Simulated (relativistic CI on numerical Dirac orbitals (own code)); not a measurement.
Radial Dirac CI calculation of Ac2+.

Command:

```sh
python run_levels.py task.json out
```

Input:

```
atom Ac  Z=89  charge=2  electrons=87
nucleus A=227  rms_radius_fm=5.6697
hamiltonian dirac-coulomb  breit=on  qed=on  c_scale=1
orbitals kli  potential=per-configuration
slater_scale 1
correlation none
mixing on
grid step=0.02 r_max=161.85
scf mixing=0.4 start=green max_iterations=150 tolerance=2e-08 node_fill=0.5
configurations
  [Rn] 7s
  [Rn] 6d
  [Rn] 7p
  [Rn] 5f
  [Rn] 7d
end
```

Output:

```
SCF 1: [Rn] 7s
 iter      energy (Ha)   residual   last orbital (Ha)
    1    -25723.206202   2.99e+00     -0.81815
    2    -25758.633409   1.06e+00     -0.64307
    3    -25761.225336   3.27e-01     -0.59752
    4    -25761.562758   1.07e-01     -0.60658
    5    -25761.515286   4.51e-02     -0.60222
    6    -25761.473908   4.18e-03     -0.59665
    7    -25761.478792   2.73e-04     -0.59697
    8    -25761.479455   3.46e-04     -0.59699
    9    -25761.479126   2.72e-05     -0.59693
   10    -25761.479102   4.30e-06     -0.59693
   11    -25761.479100   1.86e-06     -0.59693
   12    -25761.479098   5.85e-07     -0.59693
   13    -25761.479098   1.99e-09     -0.59693
SCF 2: [Rn] 6d
 iter      energy (Ha)   residual   last orbital (Ha)
    1    -25722.747293   3.01e+00     -0.95718
    2    -25758.635733   1.06e+00     -0.61747
    3    -25761.208145   3.29e-01     -0.55806
    4    -25761.543676   1.06e-01     -0.58635
    5    -25761.495234   4.21e-02     -0.57863
    6    -25761.455783   5.63e-03     -0.57070
    7    -25761.461476   8.33e-04     -0.57177
    8    -25761.462603   2.21e-04     -0.57190
    9    -25761.462350   1.94e-05     -0.57186
   10    -25761.462372   3.86e-06     -0.57186
   11    -25761.462369   3.60e-07     -0.57186
   12    -25761.462369   1.59e-07     -0.57186
   13    -25761.462368   1.10e-09     -0.57186
SCF 3: [Rn] 7p
 iter      energy (Ha)   residual   last orbital (Ha)
    1    -25723.166107   2.98e+00     -0.57260
    2    -25758.472596   1.06e+00     -0.47052
    3    -25761.080089   3.26e-01     -0.44100
    4    -25761.413212   1.03e-01     -0.44193
    5    -25761.360766   3.80e-02     -0.43986
    6    -25761.327253   2.65e-03     -0.43763
    7    -25761.330821   2.47e-04     -0.43771
    8    -25761.330854   1.89e-04     -0.43770
    9    -25761.330660   5.69e-06     -0.43768
   10    -25761.330655   1.52e-06     -0.43768
   11    -25761.330654   5.81e-07     -0.43768
   12    -25761.330654   1.59e-08     -0.43768
SCF 4: [Rn] 5f
 iter      energy (Ha)   residual   last orbital (Ha)
    1    -25720.594889   3.08e+00     -1.96695
    2    -25758.599834   1.05e+00     -1.31878
    3    -25761.028991   3.42e-01     -1.14631
    4    -25761.395150   1.31e-01     -1.16180
    5    -25761.325925   1.92e-02     -1.14099
    6    -25761.323143   3.44e-03     -1.13165
    7    -25761.322100   3.06e-04     -1.13031
    8    -25761.322393   1.23e-04     -1.13042
    9    -25761.322284   3.66e-06     -1.13034
   10    -25761.322286   5.16e-06     -1.13034
   11    -25761.322283   2.45e-07     -1.13033
   12    -25761.322283   1.34e-08     -1.13033
SCF 5: [Rn] 7d
 iter      energy (Ha)   residual   last orbital (Ha)
    1    -25723.105946   2.98e+00     -0.36370
    2    -25758.301592   1.06e+00     -0.30484
    3    -25760.912961   3.24e-01     -0.28740
    4    -25761.252570   9.08e-02     -0.29123
    5    -25761.176227   1.78e-02     -0.28985
    6    -25761.165736   1.14e-03     -0.28927
    7    -25761.165447   1.02e-04     -0.28929
    8    -25761.165702   8.09e-05     -0.28928
    9    -25761.165615   2.40e-06     -0.28928
   10    -25761.165616   6.81e-07     -0.28928
   11    -25761.165615   8.59e-08     -0.28928
   12    -25761.165615   5.36e-08     -0.28928
   13    -25761.165615   3.84e-09     -0.28928
orbital energies (Ha): 5p1/2 -7.9072  5p3/2 -6.3912  5d3/2 -3.4675  5d5/2 -3.2512  6s -1.9691  6p1/2 -1.4186  6p3/2 -1.1813  7s -0.5969
configuration averages (Ha): Dirac-Coulomb, Breit, QED
  7s                          -25761.479098   33.175546   23.243710
  6d                          -25761.462368   33.174998   23.242971
  7p                          -25761.330654   33.175654   23.243198
  5f                          -25761.322283   33.172967   23.242622
  7d                          -25761.165615   33.175330   23.243145
levels: no., configuration, term, J, E (cm-1), weight
   1 7s                     2S   1/2              0.0  1.00
   2 6d                     2D   3/2           1647.9  1.00
   3 6d                     2D   5/2           4296.9  1.00
   4 7p                     2P*  1/2          27325.9  1.00
   5 5f                     2F*  5/2          32054.7  1.00
   6 5f                     2F*  7/2          34780.0  1.00
   7 7p                     2P*  3/2          35073.3  1.00
   8 7d                     2D   3/2          68226.3  1.00
   9 7d                     2D   5/2          69151.8  1.00
lowest total energy -25705.059842 Ha
end: converged
```

Against the reference input this run has: end of the grid at 161.85 bohr, node fill of the KLI weights 0.5, grid step 0.02. The reference run ends at -25705.121530 Ha with Breit and QED terms.

With so few configurations and no correlation, terms lie too far apart (by 10 to 50 % or more near neutrality), their order can be wrong, and levels of other configurations are missing. Levels that differ in their count of f electrons can be misplaced by tens of thousands of cm⁻¹.
